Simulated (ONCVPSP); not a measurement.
## Building the ONCV potential for germanium (Ge) (revPBE, scalar-relativistic).

ONCVPSP 4.0.1 was run on this input:

```
# ATOM AND REFERENCE CONFIGURATION
# atsym  z   nc   nv     iexc    psfile
  Ge 32.00    5    2  -102130      upf
#
#   n    l    f
    1    0    2.00
    2    0    2.00
    2    1    6.00
    3    0    2.00
    3    1    6.00
    3    2   10.00
    4    0    1.00
#
# PSEUDOPOTENTIAL AND OPTIMIZATION
# lmax
    2
#
#   l,   rc,      ep,       ncon, nbas, qcut
    0    1.35    0.00    3    7    4.70
    1    1.15    0.10    4    9    8.40
    2    1.20    0.00    4    9   13.40
#
# LOCAL POTENTIAL
# lloc, lpopt,  rc(5),   dvloc0
    4    5    0.90   -1.00
#
# VANDERBILT-KLEINMAN-BYLANDER PROJECTORs
# l, nproj, debl
    0    2    3.50
    1    2    1.80
    2    3    1.90
#
# MODEL CORE CHARGE
# icmod, fcfact, rcfact
    1    0.35    0.00
#
# LOG DERIVATIVE ANALYSIS
# epsh1, epsh2, depsh
   -4.00    5.00    0.02
#
# OUTPUT GRID
# rlmax, drl
    6.00    0.01
#
# TEST CONFIGURATIONS
# ncnf
    4
# nvcnf
#   n    l    f
    3
    3    2   10.00
    4    0    2.00
    4    1    2.00
#
    3
    3    2   10.00
    4    0    2.00
    4    1    1.00
#
    2
    3    2   10.00
    4    0    2.00
#
    3
    3    2    9.00
    4    0    2.00
    4    1    3.00
#
```

Command:

```bash
oncvpsp.x < Ge.dat > Ge.out
```

The program printed (shortened: citation, most of the input echo, consistency checks and plot data are left out):

```
[... start of the log left out ...]
         0.00100     0.02721        9.49
         0.00010     0.00272       71.48

Calculating optimized projector #   2

 for l=   0

    Fraction of norm inside rc  0.036489
    Optimizing pswf for qcut=   4.69 a_B^-1,  ecut=  11.01 Ha
    Residual kinetic energy error=  4.71D-03 Ha

    Energy error per electron        Cutoff
         Ha          eV             Ha
         0.01000     0.27211        8.53
         0.00100     0.02721       69.14
         0.00010     0.00272      130.78

   Wellstate for l =  1  n =  6
     eigenvalue =   0.1000
     asymptotic potential =   0.6000
     half-point radius =  5.7070

   Wellstate for l =  1  n =  6
     eigenvalue =   1.9000
     asymptotic potential =   2.4000
     half-point radius =  2.6044

Calculating optimized projector #   1

 for l=   1

    Fraction of norm inside rc  0.019260
    Optimizing pswf for qcut=   8.42 a_B^-1,  ecut=  35.42 Ha
    Residual kinetic energy error=  3.16D-04 Ha
 ERROR pspot:  first pseudo wave function has node,          program will stop
 ERROR pspot: try changing psp parameters for this l
```

The run stopped because the optimised pseudo-wave of the first projector has a node, so the radial equation cannot be inverted for a potential.

The run took about 1 s on one core of a shared server CPU.
